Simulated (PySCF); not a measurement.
**The third ionisation energy along the halogens**

Calculated with PySCF 2.14 from differences of total energies of unrestricted determinants, without spin-orbit coupling. Values in eV. The last column holds reference values (NIST; (s) semi-empirical, (t) theoretical, else measured). Unmarked ones compare directly (S terms, centres of terms, or small fine structure); those marked * lie between the lowest fine-structure levels and include a spin-orbit shift.

| element | configurations | UHF | MP2 (valence) | SCS-MP2 (valence) | CCSD (valence) | CCSD(T) (valence) | reference |
| --- | --- | --- | --- | --- | --- | --- | --- |
| F (def2-SVP, non-relativistic) | [He] 2s2 2p3 → [He] 2s2 2p2 | 62.389 | 62.664 | 62.493 | 62.403 | 62.401 | 62.708 (s) * |
| Cl (def2-SVP, non-relativistic) | [Ne] 3s2 3p3 → [Ne] 3s2 3p2 | 38.927 | 39.355 | 39.191 | 39.265 | 39.266 | 39.8 ± 0.11 (s) * |
| Br (def2-SVP, non-relativistic) | [Ar] 3d10 4s2 4p3 → [Ar] 3d10 4s2 4p2 | 34.555 | 34.926 | 34.791 | 34.863 | 34.867 | 34.871 ± 0.019 * |
| I (def2-SVP with the def2 core potential (28 electrons), ECP) | [Kr] 4d10 5s2 5p3 → [Kr] 4d10 5s2 5p2 | 29.845 | 30.141 | 30.039 | 30.102 | 30.104 | 29.57 ± 0.025 * |
| At (def2-SVP with the def2 core potential (60 electrons), ECP) | [Xe] 4f14 5d10 6s2 6p3 → [Xe] 4f14 5d10 6s2 6p2 | 28.191 | 28.411 | 28.333 | 28.405 | 28.408 | 26.58 ± 0.05 (s) * |

For At a determinant mixes LS terms or the coupling is close to jj, so these rows are model values.

"Valence" correlates the outer s and p shells and, in groups 3 to 12 and the f block, the outer d or f shell, open or full, or the next shell where the ion has no valence electron left; the wider scheme adds the next inner shell.
